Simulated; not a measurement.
Kinetic energies: the exact non-interacting value of the Kohn-Sham orbitals and orbital-free approximations, as 100 (|E| - |E exact|)/|E exact|, negative where the magnitude is too small. Species: Pb3+ [Xe] 4f14 5d10 6s1; Cr [Ar] 3d5 4s1; Ac3+ [Rn]; Cm+ [Rn] 5f7 7s2. All-electron calculation, non-relativistic Kohn-Sham, PBE, spin-polarised, spherical densities, point nucleus. Program: a radial shooting solver on a logarithmic mesh with Libxc functionals. Every spin shell is full or empty, so the densities are truly spherical. Functionals are evaluated on that one density, not self-consistently.

| functional | Pb3+ | Cr | Ac3+ | Cm+ |
|---|---|---|---|---|
| exact (hartree) | 19521.5 | 1043.36 | 23720.0 | 28391.5 |
| Thomas-Fermi | -4.58 | -6.70 | -4.44 | -4.34 |
| TF + vW | +30.54 | +46.72 | +29.71 | +28.96 |
| TF + vW/9 | -0.67 | -0.77 | -0.65 | -0.64 |
| TF + vW/5 | +2.45 | +3.98 | +2.39 | +2.32 |
| APBEK | +0.05 | +0.09 | +0.06 | +0.06 |
| Perdew 92 | -0.67 | -0.76 | -0.64 | -0.63 |
| Thakkar | -0.78 | -0.38 | -0.79 | -0.81 |
| LKT | +15.77 | +25.85 | +15.30 | +14.87 |
| PG1 | +12.29 | +20.64 | +11.92 | +11.57 |
| Ernzerhof | -0.47 | -0.30 | -0.45 | -0.45 |

Time and hardware: 4 timed runs behind this took 0.18 to 0.36 s of wall time each, on one thread (processor not recorded).
